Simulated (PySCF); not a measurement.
## Polarisability and C₆ of Po⁺ (polonium, charge +1)

[Xe] 4f14 5d10 6s2 6p3, high-spin 4S determinant. Calculation: PySCF 2.14, in aug-cc-pVQZ-PP with ECP60MDF; a scalar-relativistic core potential. Coupled (time-dependent) response in atomic units; α is the mean over directions.

| method | mean α (bohr³) | C₆ (like pair) | S(−4) |
| --- | --- | --- | --- |
| UHF | 25.17 | 242.3 | 124.8 |
| PBE | 26.03 | 250.0 | 145.3 |
| PBE0 | 25.43 | 243.8 | 133.8 |

S(−4) is the Cauchy moment in α(ω) = α(0) + S(−4) ω² + …

α(iu) at PBE:

| u (hartree) | α(iu) (bohr³) |
| --- | --- |
| 0 | 26.03 |
| 0.0500 | 25.67 |
| 0.100 | 24.67 |
| 0.200 | 21.50 |
| 0.300 | 17.95 |
| 0.500 | 12.31 |
| 0.750 | 8.155 |
| 1.00 | 5.856 |
| 1.50 | 3.563 |
| 2.00 | 2.459 |
| 3.00 | 1.399 |
| 5.00 | 0.6244 |

A single London oscillator, α(iu) = α/(1 + u²/ω²), gives C₆ = (3/4) ω α². Matching the computed C₆ needs ω = 4 × 250.0 / (3 × 26.03²) = 0.492 hartree.

For an ion, C₆ is the dispersion term alone; charge-induced terms of lower order in 1/R come first.

Energies and moments cover only the electrons outside the core potential. Spin-orbit coupling, which splits the p, d and f shells strongly at this Z, is absent. Spin-orbit coupling is strong in this species (close to jj coupling), so the high-spin LS determinant is a model state, not a physical level.
